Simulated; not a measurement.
All-electron atom: S IX in [He] 2s2 2p4. All-electron calculation, scalar-relativistic Kohn-Sham, PBE, spin-polarised, spherical densities, finite nucleus; open shells are filled with parallel spins first; Fermi nuclear charge, rms radius 3.2611 fm. Program: a radial shooting solver on a logarithmic mesh with Libxc functionals.

Unscreened Slater integrals over Kohn-Sham orbitals (eV). They are taken over the spin-up orbitals. Empty in this configuration: 3s.

\begin{tabular}{lr}
integral & value \\ \hline
F0(2p,2p) & 61.657 \\
F2(2p,2p) & 29.021 \\
F0(2p,2s) & 57.454 \\
G1(2p,2s) & 33.645 \\
F0(2p,1s) & 84.921 \\
G1(2p,1s) & 13.404 \\
F0(2p,3s) & 27.179 \\
G1(2p,3s) & 2.7015 \\
F0(2s,2s) & 54.698 \\
F0(2s,1s) & 76.870 \\
G0(2s,1s) & 6.8360 \\
F0(2s,3s) & 26.734 \\
G0(2s,3s) & 2.1360 \\
F0(1s,1s) & 264.60 \\
F0(1s,3s) & 30.748 \\
G0(1s,3s) & 1.3131 \\
F0(3s,3s) & 20.739 \\
\end{tabular}

Derived for the open shells (J is the average intra-shell exchange parameter used in DFT+U). 2p: J = F2/5 = 5.804 eV; in LS coupling 1D lies 6 F2/25 = 6.965 eV above 3P.

Time and hardware: the run behind this took 0.08 s on one thread (processor not recorded).
